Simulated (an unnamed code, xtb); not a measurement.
One start, two levels: [B3H4O3]+ (intended: SMILES B1OB[OH+]BO1), positions of B1 and O6 exchanged.

```xyz
10

B     -1.4298     0.3125     0.0247
O      0.1662    -1.1506     0.8868
B      1.1591    -0.5827     0.2521
O      0.8168     0.5436    -0.5872
B     -0.5607     0.9797    -0.6911
O     -1.1457    -0.7576     0.8333
H     -1.9753    -1.3144     1.4284
H      2.2725    -0.9194     0.3154
H      1.5129     1.0224    -1.0603
H     -0.8159     1.8667    -1.4022
```
Charge +1, spin multiplicity 1.

With GFN2-xTB in xtb the first stationary point (minimum) lies 922.5 kJ/mol below the start; it is an isomer of the intended structure (against that structure's bonds: lost B1–H7, B3–O4, B5–O6; formed B1–B5, O6–H7), SMILES B=[O+]B(O)BO; point group Cs.

Question: What does PBE0/def2-TZVP, restricted (unnamed code) give from the same start?

Answer: A different structure: the first stationary point (minimum) lies 1208.4 kJ/mol below the start; it is another isomer (against the intended structure's bonds: lost B1–H7, B5–O6; formed B1–B5, O6–H7), SMILES OB1B[OH+]BO1; point group Cs.
Distances (Å): B1–O2 1.425, B1–B5 1.719, B1–O6 1.314, O2–B3 1.320, B3–O4 1.506, B3–H8 1.179, O4–B5 1.448, O4–H9 0.972, B5–H10 1.181, O6–H7 0.966; angles (°): O2–B1–B5 104.9, O2–B1–O6 124.0, B5–B1–O6 131.1, B1–O2–B3 114.2, O2–B3–O4 109.6, O2–B3–H8 132.7, O4–B3–H8 117.6, B3–O4–B5 112.2, B3–O4–H9 123.1, B5–O4–H9 124.7, B1–B5–O4 99.0, B1–B5–H10 144.5, O4–B5–H10 116.5, B1–O6–H7 118.2. PBE0: Another start of this set ends 149.1 kJ/mol lower at this level (the intended structure, SMILES B1OB[OH+]BO1; C2v). Bonds are judged by distance (1.2 times the sum of covalent radii, 1.32 for bridging hydrogen, 1.5 where pieces are held stiffly; atoms across a flat four-ring of two O, N, S or halogen bridges, and doubly bridged s-block atoms, are not joined).
